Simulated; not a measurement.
Reactions of F2Ge2H4 (`[F][GeH]([F])[GeH3]`).

Isolated molecules relaxed with PBE0-D4/def2-TZVP; ΔE leaves out vibrations. CCSD(T)/CBS is the MP2 limit (def2-TZVPP, def2-QZVPP) plus CCSD(T) − MP2 in def2-TZVPP, frozen cores. This one scheme is used for every species. No spin–orbit coupling; open shells (•) take unrestricted orbitals. Elements past krypton have def2 core potentials. For Ge, Te outer-core shells are correlated without core-valence functions, which leaves a few kJ/mol of doubt a bond. Scalar relativity is left out up to krypton. Each species was taken in one conformer, which may not be the lowest.

| reaction | MP2/CBS(def2) (eV) |
| --- | --- |
| `[F][GeH]([F])[GeH3]` + `CNBF` → `C[N]([GeH3])BF` + `[F][GeH2][F]` | 0.23 |
| `[F][GeH]([F])[GeH3]` + H₂ → `[F][GeH2][F]` + GeH₄ | 0.14 |
| `[F][GeH]([F])[GeH3]` + `NB(O)F` → `NB(F)[O][GeH3]` + `[F][GeH2][F]` | -0.08 |
| `[F][GeH]([F])[GeH3]` + H₂Te → `[GeH3][TeH]` + `[F][GeH2][F]` | -0.46 |
| `[F][GeH]([F])[GeH3]` + `C[SiH](F)C#N` → `N#[C][GeH]([F])[F]` + `C[SiH](F)[GeH3]` | 0.63 |
| `[F][GeH]([F])[GeH3]` → `[F][GeH3]` + `[F][GeH]` | 1.78 |
| `[F][GeH]([F])[GeH3]` → `[F][GeH][F]`• + `[GeH3]`• | 3.36 |
| `[F][GeH]([F])[GeH3]` + `C=C=CO` → `C=C=[CH][GeH3]` + `[OH][GeH]([F])[F]` | -1.21 |
| `[F][GeH]([F])[GeH3]` + `C=CCO[SiH3]` → `[F][GeH]([F])[O][SiH3]` + `C=C[CH2][GeH3]` | -1.29 |
| `[F][GeH]([F])[GeH3]` → `[F][GeH2][F]` + `[GeH2]` | 2.20 |

Question: Give the CCSD(T)/CBS values in the same order. (Best estimate.)

Answer: The calculation gave: 0.28, 0.11, -0.06, -0.37, 0.61, 1.66, 3.32, -1.07, -1.17, 2.06 eV.

Largest T1 diagnostic: 0.015, for `[F][GeH][F]`•.

Wall times of runs on species here (2 to 13 atoms): PBE0-D4/def2-TZVPP single point (24 runs), 0.05 to 7 s each on 2 to 4 threads; PBE0-D4/def2-TZVP vibrational analysis (20 runs), 0.15 s to 3.3 min each on 2 to 4 threads, plus one NVIDIA H100 GPU for one of the runs. They ran on various AMD EPYC, Arm Neoverse and Intel Xeon processors (where recorded). Some hosts and some GPUs were shared, and the program was a development build.
